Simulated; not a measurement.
Energy profile

The step: CH₄OSi ([O][CH][SiH3]) + H₂O → CH₄OSi ([OH][CH][SiH2]) + H₂O; bonds formed: H1–O7, O5–H6; bonds broken: H1–Si2, H6–O7 (atoms numbered as in the saddle structure below).

H1  (-0.425, 1.119, 0.739)
Si2  (1.247, 0.423, 0.110)
C3  (0.278, -1.221, -0.154)
H4  (0.754, -2.216, -0.227)
O5  (-0.966, -1.252, -0.202)
H6  (-1.426, -0.087, 0.145)
O7  (-1.544, 0.946, 0.607)
H8  (2.635, -0.062, 0.396)
H9  (1.291, 0.770, -1.357)
H10  (-1.843, 1.580, -0.057)
(Å)

Electronic energies by CCSD(T) at an estimated basis limit (MP2 extrapolated from triple and quadruple zeta, plus CCSD(T) − MP2 in triple zeta), on PBE0-D4/def2-TZVP structures; CH₆O₂Si, closed shell; no counterpoise correction. Computed with an electronic-structure code (basis: def2-TZVPP and def2-QZVPP); correlated methods freeze the cores. Extrapolation: Hartree–Fock as exp(−7.88 √X), correlation as X^−2.97.

**Question.** Give the profile in eV, counted from the separated reactants. (To be estimated.)

**Answer.** The calculation gives:
```tsv
point	eV
separated: CH₄OSi (linked as [O][CH][SiH3]; H1, Si2, C3, H4, O5, H8, H9; singlet) + H₂O (H6, O7, H10; singlet)	0.000
start structure	-0.242
saddle	1.722
end structure	0.684
separated: H₂O (H1, O7, H10; singlet) + CH₄OSi (linked as [OH][CH][SiH2]; Si2, C3, H4, O5, H6, H8, H9; singlet)	0.997
```

No T1 diagnostic of these runs exceeds 0.018. The restricted Hartree–Fock reference is unstable towards an unrestricted one at one or more of these structures. A large double-excitation amplitude points to some diradical character; no triplet was computed.

For scale, one of the runs: CCSD(T)/def2-TZVPP, 219 basis functions, launched by `dft run in.yaml --threads 4 --pin off --events-out ev --progress --plain --max-ram 9574MiB`. Hardware: 4 CPU threads of an Arm Neoverse V2, shared host. Wall time 62 s; peak host memory 3.4 GiB.
